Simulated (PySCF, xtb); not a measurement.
Ga(H)(F)2(HOMe) (CH₅F₂GaO), SMILES CO.[F][GaH][F] (of its parts, which are bonded in the computed structure), neutral, multiplicity 1.

GFN2-xTB in xtb at its own geometry gives an orbital gap of 7.25 eV and a dipole moment of 5.77 D.

The structure is a stationary point at PBE0-D3(BJ)/def2-SVP. The structure was generated by enumeration; whether it is a known compound was not checked.

What does PySCF with M06-2X/def2-TZVP give? (An estimate is asked for; the answer gives what the named calculation found.)

gap 11.65 eV (levels -10.83 and 0.82 eV), dipole 3.98 D.
